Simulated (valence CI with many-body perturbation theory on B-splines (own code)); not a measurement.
Energy levels of Mc64+

Computed by configuration interaction combined with many-body perturbation theory (CI+MBPT): five valence electrons over a frozen Dirac-Fock core [Kr] 4d10, a basis of 7 s, 7 p, 7 d, 7 f, 4 g, 2 h functions for each j, with the one-electron correlation potential Σ1 (screened to all orders), the two-electron term Σ2, the three-electron term Σ3, Breit, model QED; selected single and double excitations, second order for the rest, scaled by the run's own slope (own B-spline code, finite nucleus).

No measured spectrum was set against this ion. As an estimate, large intervals hold to a few tenths of a per cent, small ones and those within an open d or f shell to about a per cent. Among the levels kept, up to 970 cm⁻¹ of a level comes from second order outside the variational space, and about a tenth of that is noise between levels of different J, which matters for small intervals. Only levels of the ground parity were solved; by the run's estimate the other parity begins above the list, which can be wrong where configurations are misplaced. The start configuration was taken from a lighter ion of the sequence.

Levels 46 to 90 of 191, with energies above the lowest level, (4f5/2^5) J=5/2. "Leading %" is the weight of the configuration and term that name the level; weights of strongly mixed levels are sums over their largest components and can fall short. In the jj column 3d3/2^4 stands for four electrons in 3d with j = 3/2. Lifetimes count E1, E2, E3, M1 and M2 decay at the calculated energies, and are blank where another channel may lead or the interval is too uncertain; long ones can be off by a factor of two.

| No. | Configuration | Term | J | E (eV) | Leading % | Leading jj | g | Lifetime |
| --- | --- | --- | --- | --- | --- | --- | --- | --- |
| 46 | 4f5 | 2H° | 11/2 | 112.69 | 40 | 4f5/2^3 4f7/2^2 (98 %) | 1.055 |  |
| 47 | 4f5 | 2G° | 9/2 | 113.42 | 30 | 4f5/2^3 4f7/2^2 (95 %) | 1.025 |  |
| 48 | 4f5 | 2I° | 13/2 | 113.46 | 29 | 4f5/2^3 4f7/2^2 (98 %) | 1.037 |  |
| 49 | 4f5 | 2F° | 7/2 | 113.56 | 26 | 4f5/2^3 4f7/2^2 (97 %) | 1.104 | 912 ns |
| 50 | 4f5 | 2D° | 5/2 | 113.63 | 36 | 4f5/2^3 4f7/2^2 (98 %) | 1.200 | 1.94 μs |
| 51 | 4f5 | 4P° | 1/2 | 118.03 | 46 | 4f5/2^3 4f7/2^2 (99 %) | 1.313 | 576 ns |
| 52 | 4f5 | 4F° | 3/2 | 119.22 | 34 | 4f5/2^3 4f7/2^2 (97 %) | 1.022 | 523 ns |
| 53 | 4f5 | 4I° | 9/2 | 120.35 | 25 | 4f5/2^3 4f7/2^2 (96 %) | 0.993 | 690 ns |
| 54 | 4f5 | 6P° | 7/2 | 120.89 | 30 | 4f5/2^3 4f7/2^2 (93 %) | 1.218 | 955 ns |
| 55 | 4f5 | 4I° | 13/2 | 121.07 | 31 | 4f5/2^3 4f7/2^2 (98 %) | 1.081 | 1.16 μs |
| 56 | 4f5 | 2L° | 17/2 | 123.18 | 44 | 4f5/2^3 4f7/2^2 (98 %) | 1.054 |  |
| 57 | 4f5 | 2H° | 11/2 | 124.27 | 33 | 4f5/2^3 4f7/2^2 (96 %) | 1.071 |  |
| 58 | 4f5 | 2H° | 9/2 | 125.69 | 32 | 4f5/2^3 4f7/2^2 (97 %) | 0.991 |  |
| 59 | 4f5 | 2K° | 15/2 | 127.97 | 40 | 4f5/2^3 4f7/2^2 (95 %) | 1.075 |  |
| 60 | 4f5 | 2H° | 11/2 | 129.40 | 36 | 4f5/2^3 4f7/2^2 (98 %) | 1.095 |  |
| 61 | 4f5 | 2I° | 13/2 | 129.44 | 42 | 4f5/2^3 4f7/2^2 (97 %) | 1.036 |  |
| 62 | 4f5 | 4F° | 9/2 | 129.99 | 28 | 4f5/2^3 4f7/2^2 (98 %) | 1.126 | 1.65 μs |
| 63 | 4f5 | 2F° | 7/2 | 130.12 | 40 | 4f5/2^3 4f7/2^2 (96 %) | 1.101 |  |
| 64 | 4f5 | 4D° | 5/2 | 130.30 | 34 | 4f5/2^3 4f7/2^2 (96 %) | 1.138 | 1.12 μs |
| 65 | 4f5 | 4F° | 5/2 | 132.14 | 31 | 4f5/2^3 4f7/2^2 (94 %) | 0.989 | 1.62 μs |
| 66 | 4f5 | 2P° | 3/2 | 133.83 | 36 | 4f5/2^3 4f7/2^2 (93 %) | 1.231 |  |
| 67 | 4f5 | 2P° | 1/2 | 136.80 | 48 | 4f5/2^3 4f7/2^2 (91 %) | 0.643 |  |
| 68 | 4f5 | 2F° | 7/2 | 138.40 | 35 | 4f5/2^3 4f7/2^2 (92 %) | 1.029 |  |
| 69 | 4f5 | 2H° | 9/2 | 140.95 | 42 | 4f5/2^3 4f7/2^2 (91 %) | 0.998 |  |
| 70 | 4f5 | 6H° | 11/2 | 143.82 | 37 | 4f5/2^2 4f7/2^3 (96 %) | 1.078 | 270 ns |
| 71 | 4f5 | 6H° | 15/2 | 144.16 | 36 | 4f5/2^2 4f7/2^3 (97 %) | 1.083 | 371 ns |
| 72 | 4f5 | 6H° | 13/2 | 145.18 | 42 | 4f5/2^2 4f7/2^3 (95 %) | 1.074 | 361 ns |
| 73 | 4f5 | 6F° | 7/2 | 147.01 | 30 | 4f5/2^2 4f7/2^3 (97 %) | 1.041 | 256 ns |
| 74 | 4f5 | 4F° | 5/2 | 147.19 | 35 | 4f5/2^2 4f7/2^3 (96 %) | 0.933 | 286 ns |
| 75 | 4f5 | 6F° | 9/2 | 147.72 | 23 | 4f5/2^2 4f7/2^3 (96 %) | 1.151 | 326 ns |
| 76 | 4f5 | 4K° | 17/2 | 147.81 | 43 | 4f5/2^2 4f7/2^3 (99 %) | 1.064 | 552 ns |
| 77 | 4f5 | 4M° | 19/2 | 148.27 | 64 | 4f5/2^2 4f7/2^3 (99 %) | 1.040 | 655 ns |
| 78 | 4f5 | 2D° | 3/2 | 148.82 | 30 | 4f5/2^3 4f7/2^2 (55 %) | 0.986 | 816 ns |
| 79 | 4f5 | 2D° | 3/2 | 149.74 | 27 | 4f5/2^2 4f7/2^3 (66 %) | 1.021 | 457 ns |
| 80 | 4f5 | 4M° | 21/2 | 150.41 | 50 | 4f5/2^2 4f7/2^3 (99 %) | 1.042 | 871 ns |
| 81 | 4f5 | 4K° | 15/2 | 150.60 | 53 | 4f5/2^2 4f7/2^3 (99 %) | 1.043 | 590 ns |
| 82 | 4f5 | 4L° | 19/2 | 151.06 | 48 | 4f5/2^2 4f7/2^3 (100 %) | 1.059 | 756 ns |
| 83 | 4f5 | 4G° | 9/2 | 151.07 | 27 | 4f5/2^2 4f7/2^3 (97 %) | 1.044 | 399 ns |
| 84 | 4f5 | 2F° | 5/2 | 151.23 | 47 | 4f5/2^3 4f7/2^2 (73 %) | 0.883 | 1.54 μs |
| 85 | 4f5 | 4P° | 1/2 | 151.47 | 69 | 4f5/2^2 4f7/2^3 (98 %) | 1.756 | 377 ns |
| 86 | 4f5 | 6F° | 11/2 | 152.52 | 34 | 4f5/2^2 4f7/2^3 (93 %) | 1.172 | 462 ns |
| 87 | 4f5 | 2M° | 17/2 | 153.19 | 40 | 4f5/2^2 4f7/2^3 (99 %) | 1.010 | 1.05 μs |
| 88 | 4f5 | 4H° | 13/2 | 153.36 | 37 | 4f5/2^2 4f7/2^3 (98 %) | 1.057 | 546 ns |
| 89 | 4f5 | 4D° | 7/2 | 153.87 | 42 | 4f5/2^2 4f7/2^3 (95 %) | 1.277 | 558 ns |
| 90 | 4f5 | 4K° | 11/2 | 154.03 | 23 | 4f5/2^2 4f7/2^3 (98 %) | 1.028 | 481 ns |

Where two levels of one J and parity lie close, their mixing, g and order are uncertain.

Run time: the calculation behind this took 4.2 min of wall time on one thread of Intel Xeon at 2.3 GHz. The host was shared with other jobs, which can slow a run.
